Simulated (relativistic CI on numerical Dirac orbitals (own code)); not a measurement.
## Line list: Forbidden lines, Db65+

Calculated at this level of theory: Dirac-Coulomb-Breit CI, KLI orbitals optimised for each configuration, QED by a radiative potential, unscaled Slater integrals (own radial code, finite nucleus).

Configurations in the expansion (outside the closed core [Ar] 3d10): 4s²4p⁶4d⁴, 4s²4p⁶4d³4f, 4s²4p⁵4d⁵, 4s4p⁶4d⁵, 4s4p⁶4d⁴4f, 4s²4p⁶4d²4f5s, 4s²4p⁶4d³5s, 4s²4p⁶4d³5p, 4s²4p⁶4d³5d, 4s²4p⁶4d²5s5p, 4s²4p⁶4d³5g, 4p⁶4d⁶, 4p⁵4d⁷, 4s²4p⁶4d²5s², 4s²4p⁶4d4f5s², 4s4p⁶4d²4f5s², 4s²4p⁶4d5s²5p. Double excitations out of closed p, d and f shells are left out; levels of such configurations are missing from the list, as are those of other unlisted configurations, and high levels can miss mixing partners.

```
λ vac (Å)               Lower               Upper  Type   A (s⁻¹)        gf  Branching (%)
   98.235   4s²4p⁶4d⁴ ³F3 [5]  4s²4p⁶4d⁴ ³F4 [17]    M1  3.72e+06  4.84e-05           98.2
   99.471   4s²4p⁶4d⁴ ⁵D2 [4]  4s²4p⁶4d⁴ ³F2 [16]    M1  3.43e+06  2.54e-05           25.0
   100.36   4s²4p⁶4d⁴ ⁵D3 [9]  4s²4p⁶4d⁴ ³F2 [25]    M1  5.73e+06  4.33e-05           24.9
   100.97   4s²4p⁶4d⁴ ³F3 [5]  4s²4p⁶4d⁴ ³F2 [16]    M1  1.02e+07  7.79e-05           74.3
   102.60   4s²4p⁶4d⁴ ⁵D2 [6]  4s²4p⁶4d⁴ ³D1 [22]    M1  1.48e+07  6.99e-05           40.4
   103.02   4s²4p⁶4d⁴ ⁵D0 [7]  4s²4p⁶4d⁴ ³D1 [22]    M1  1.31e+07  6.23e-05           35.8
   103.75   4s²4p⁶4d⁴ ³H4 [8]  4s²4p⁶4d⁴ ³G5 [23]    M1  2.70e+06  4.80e-05           17.2
   105.56   4s²4p⁶4d⁴ ⁵D2 [6]  4s²4p⁶4d⁴ ⁵D3 [21]    M1  1.75e+07  2.04e-04           56.4
   105.67  4s²4p⁶4d⁴ ³F3 [13]  4s²4p⁶4d⁴ ³D3 [26]    M1  6.86e+06  8.03e-05           38.8
   106.34   4s²4p⁶4d⁴ ¹G4 [3]  4s²4p⁶4d⁴ ³F3 [13]    M1  6.54e+06  7.76e-05           73.3
   106.54  4s²4p⁶4d⁴ ³H5 [10]  4s²4p⁶4d⁴ ³H6 [24]    M1  6.82e+06  1.51e-04           53.5
   106.71   4s²4p⁶4d⁴ ⁵D2 [4]  4s²4p⁶4d⁴ ³F2 [15]    M1  3.80e+06  3.24e-05           87.0
   106.86  4s²4p⁶4d⁴ ³F3 [13]  4s²4p⁶4d⁴ ³F2 [25]    M1  6.93e+06  5.93e-05           30.1
   107.00  4s²4p⁶4d⁴ ³H5 [10]  4s²4p⁶4d⁴ ³G5 [23]    M1  4.10e+06  7.74e-05           26.0
   108.71  4s²4p⁶4d⁴ ¹I6 [11]  4s²4p⁶4d⁴ ³H6 [24]    M1  5.89e+06  1.36e-04           46.3
   108.76   4s²4p⁶4d⁴ ⁵D1 [2]   4s²4p⁶4d⁴ ⁵D0 [7]    M1  3.08e+07  5.46e-05          100.0
   108.78   4s²4p⁶4d⁴ ³H4 [8]  4s²4p⁶4d⁴ ⁵D4 [20]    M1  1.95e+07  3.11e-04           69.5
   109.18  4s²4p⁶4d⁴ ¹I6 [11]  4s²4p⁶4d⁴ ³G5 [23]    M1  2.99e+06  5.88e-05           19.0
   109.23   4s²4p⁶4d⁴ ⁵D1 [2]   4s²4p⁶4d⁴ ⁵D2 [6]    M1  1.97e+07  1.76e-04           81.8
   109.26   4s²4p⁶4d⁴ ⁵D3 [9]  4s²4p⁶4d⁴ ⁵D3 [21]    M1  1.03e+07  1.29e-04           33.2
   109.43   4s²4p⁶4d⁴ ³F3 [5]  4s²4p⁶4d⁴ ³G4 [14]    M1  2.69e+06  4.34e-05           97.6
   109.81   4s²4p⁶4d⁴ ⁵D3 [9]  4s²4p⁶4d⁴ ⁵D4 [20]    M1  6.35e+06  1.03e-04           22.7
   110.11   4s²4p⁶4d⁴ ⁵D2 [4]  4s²4p⁶4d⁴ ³D1 [12]    M1  1.28e+07  6.99e-05           99.5
   111.07   4s²4p⁶4d⁴ ¹G4 [3]  4s²4p⁶4d⁴ ³H5 [10]    M1  7.03e+06  1.43e-04           99.8
   113.06  4s²4p⁶4d⁴ ³G4 [14]  4s²4p⁶4d⁴ ³G5 [23]    M1  5.89e+06  1.24e-04           37.4
   114.68   4s²4p⁶4d⁴ ³P0 [1]   4s²4p⁶4d⁴ ⁵D1 [2]    M1  1.49e+07  8.83e-05          100.0
   114.80   4s²4p⁶4d⁴ ¹G4 [3]   4s²4p⁶4d⁴ ³H4 [8]    M1  1.34e+07  2.38e-04           89.6
   116.55   4s²4p⁶4d⁴ ⁵D2 [4]   4s²4p⁶4d⁴ ⁵D3 [9]    M1  6.06e+06  8.65e-05           40.7
   118.62   4s²4p⁶4d⁴ ³F3 [5]   4s²4p⁶4d⁴ ⁵D3 [9]    M1  8.70e+06  1.28e-04           58.4
   121.07   4s²4p⁶4d⁴ ⁵D2 [4]   4s²4p⁶4d⁴ ⁵D2 [6]    M1  3.86e+06  4.24e-05           16.0
```

Terms are leading LS components. Brackets give the number of a level in order of energy, since labels repeat. The list gives strong lines, with weight on those to low levels, among the lowest 200 of 2363 levels, so that lines to higher ones, which can be the strongest, are missing. Levels whose partners in the same complex of configurations lie outside the list can be far off, and so can their lines. Rates are taken at the computed energies, electric ones in the length gauge.

At this charge energies of transitions that change n are usually good to better than 1 %, and those within a shell (Δn = 0) to a few per cent.

From the table, what is the radiative lifetime of 4s²4p⁶4d⁴ ³G5?

The listed rates from this level add up to about 1.57e+07 s⁻¹, 100 % of its decay; with all channels τ = 6.35e-08 s.

LS names give the leading component of a level, which can be under half, so a name can repeat, a term be missing and a line seem to break the LS rules.

Time and hardware: the run behind this took 3 s of wall time on one thread of Arm Neoverse N1. The host was shared with other jobs, which can slow a run.
